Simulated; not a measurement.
**Which method gave which barrier?**

Saddle point of CH4BClO, singlet (CH₄BClO ([CH3][O][BH][Cl]) → CH₃BO ([BH]1[CH2][O]1) + HCl; bonds formed: B1–C4, Cl2–H5; bonds broken: B1–Cl2, C4–H5), PBE0-D4/def2-TZVP structure:

```
atom    x (Å)    y (Å)    z (Å)
  B1  -0.3072  -0.7546   0.1956
 Cl2   1.4816  -1.1450  -1.1194
  O3  -0.0331  -0.1138   1.3476
  C4  -0.1997   0.8322   0.2546
  H5   0.5348  -0.0377  -0.9112
  H6  -1.0287  -1.6196  -0.1565
  H7  -1.1330   1.3893   0.2805
  H8   0.6853   1.4492   0.1089
```

Program: an electronic-structure code. Basis: def2-TZVPP, with def2-QZVPP for the basis limit. Cores are frozen in the correlated methods. Extrapolation: Hartree–Fock as exp(−7.88 √X), correlation as X^−2.97. Four methods, as single points on the PBE0-D4 structures, gave these electronic barriers from the start structure: 2.712, 3.047, 3.357, 4.167 eV.

Problem. The methods were, in alphabetical order, CCSD(T), HF, r2SCAN-D4, SPW92. Which gave which? (Judge from chemistry; the calculation decides.)

Solution. By the calculation: SPW92 2.712; r2SCAN-D4 3.047; CCSD(T) 3.357; HF 4.167 eV. For comparison, CCSD(T) at an estimated basis limit (MP2 extrapolated from triple and quadruple zeta, plus CCSD(T) − MP2 in triple zeta) gives 3.335 eV.

The T1 diagnostic stays at or below 0.015.

Labels in which every atom is bracketed show which atoms are joined, not bond orders.

For scale, one of the runs: CCSD(T)/def2-TZVPP, 191 basis functions, launched by `dft run in.yaml --threads 2 --pin off --events-out ev --progress --plain --max-ram 4352MiB`. Hardware: 2 CPU threads of an Arm Neoverse V1, shared host. Wall time 68 s; peak host memory 2.1 GiB.
